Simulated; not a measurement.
Values are calculated unless marked as measured or tabulated.
N3+, configuration 1s1.5 2s2 3s0.5 (fractional occupations, a model configuration).

Code: a radial shooting solver on a logarithmic mesh with Libxc functionals. Model: scalar-relativistic Kohn-Sham, MS2 meta-GGA, spin-polarised, spherical densities, finite nucleus; open shells are filled with parallel spins first; meta-GGA in the generalised Kohn-Sham scheme; Fermi nuclear charge, rms radius 2.5582 fm.

Energy parts (eV):
| part | energy |
|---|---|
| total | -1171.595 |
| kinetic | 1170.793 |
| electron-nucleus | -2525.042 |
| Hartree | 297.893 |
| exchange-correlation | -115.239 |

Orbitals (lengths in bohr, moments of r in powers of bohr; r(max) is where P^2 peaks; r(90%) holds 90 % of the orbital's charge):
\begin{tabular}{lrrrrrr}
orbital & occ. & eigenvalue (eV) & <1/r> & r(90%) & r(max) & <r^4> \\ \hline
1s up & 1 & -498.9187 & 6.822 & 0.396 & 0.1455 & 0.01134 \\
1s down & 0.5 & -484.8071 & 6.764 & 0.400 & 0.1465 & 0.01194 \\
2s up & 1 & -78.1190 & 1.406 & 1.59 & 0.8714 & 2.712 \\
2s down & 1 & -77.2547 & 1.395 & 1.60 & 0.8802 & 2.774 \\
3s up & 0.5 & -26.1068 & 0.5016 & 3.99 & 2.573 & 108.1 \\
\end{tabular}

The highest occupied level is 3s up at -26.107 eV. Spin moment in Bohr magnetons: 1. Summed over all electrons, <r^2> = 6.955 bohr^2, which gives a Langevin (diamagnetic) susceptibility term of -5.51 x 10^-6 cm^3/mol. The spin density at the nucleus is 54.77 e/bohr^3 (1s 53.86, 2s 0.13, 3s 0.78).

Run time: the run behind this needed 0.75 s of wall time on one thread (processor not recorded).
